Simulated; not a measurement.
All-electron atom: Mt in [Rn] 5f14 6d7 7d2 (a chosen configuration; the ground configuration is not known). Method: scalar-relativistic Kohn-Sham, PBE, spin-polarised, spherical densities, point nucleus; open shells are filled with parallel spins first (spin-orbit coupling, left out, can overturn this in heavy ions); computed with a radial shooting solver on a logarithmic mesh with Libxc functionals.

Unscreened Slater integrals over Kohn-Sham orbitals (eV). They are taken over the spin-up orbitals.

\begin{tabular}{lr}
integral & value \\ \hline
F0(7d,7d) & 3.4127 \\
F2(7d,7d) & 1.8824 \\
F4(7d,7d) & 1.2641 \\
F0(7d,6d) & 4.3412 \\
F2(7d,6d) & 0.64344 \\
F4(7d,6d) & 0.23232 \\
G0(7d,6d) & 0.11713 \\
G2(7d,6d) & 0.14639 \\
G4(7d,6d) & 0.11824 \\
F0(7d,5f) & 4.4548 \\
F2(7d,5f) & 0.23555 \\
F4(7d,5f) & 0.084026 \\
G1(7d,5f) & 0.056009 \\
G3(7d,5f) & 0.052003 \\
G5(7d,5f) & 0.042458 \\
F0(7d,6p) & 4.4076 \\
F2(7d,6p) & 0.41960 \\
G1(7d,6p) & 0.21475 \\
G3(7d,6p) & 0.14490 \\
F0(6d,6d) & 13.316 \\
F2(6d,6d) & 7.0807 \\
F4(6d,6d) & 4.7282 \\
F0(6d,5f) & 16.711 \\
F2(6d,5f) & 4.8759 \\
F4(6d,5f) & 2.4113 \\
G1(6d,5f) & 1.7551 \\
G3(6d,5f) & 1.5331 \\
G5(6d,5f) & 1.2232 \\
F0(6d,6p) & 15.418 \\
F2(6d,6p) & 7.4596 \\
G1(6d,6p) & 8.2708 \\
G3(6d,6p) & 5.2019 \\
F0(5f,5f) & 31.645 \\
F2(5f,5f) & 16.060 \\
F4(5f,5f) & 10.671 \\
F6(5f,5f) & 7.9151 \\
F0(5f,6p) & 22.725 \\
F2(5f,6p) & 9.2455 \\
G2(5f,6p) & 4.6858 \\
G4(5f,6p) & 3.6809 \\
F0(6p,6p) & 19.412 \\
F2(6p,6p) & 10.643 \\
\end{tabular}

Derived for the open shells (J is the average intra-shell exchange parameter used in DFT+U). 6d: Racah B = F2/49 - 5 F4/441 = 0.09090 eV, C = 35 F4/441 = 0.3753 eV, C/B = 4.13, F4/F2 = 0.668, J = (F2 + F4)/14 = 0.8435 eV. 7d: Racah B = F2/49 - 5 F4/441 = 0.02408 eV, C = 35 F4/441 = 0.1003 eV, C/B = 4.17, F4/F2 = 0.672, J = (F2 + F4)/14 = 0.2248 eV.

The run behind this took 0.49 s (wall time) on one thread (processor not recorded).
